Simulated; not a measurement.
Species: Rh4+. Configuration: [Ar] 3d10 4s2 4p5.5 4d5.5 (fractional occupations, a model configuration). Calculated with a radial shooting solver on a logarithmic mesh with Libxc functionals: Dirac Kohn-Sham, LDA (Slater exchange, VWN5 correlation), spin-unpolarised, spherical densities, point nucleus; open shells fill j = l - 1/2 first.

X-ray form factor f0, the Fourier transform of the density (f0(0) = 41):

sin(theta)/lambda (1/angstrom),f0 (electrons)
0.05,40.581
0.1,39.384
0.15,37.578
0.2,35.385
0.25,33.028
0.3,30.693
0.4,26.536
0.5,23.299
0.6,20.855
0.8,17.294
1,14.403
1.25,11.284
1.5,8.900
2,6.282

The calculation behind this took 0.11 s on one thread (processor not recorded).
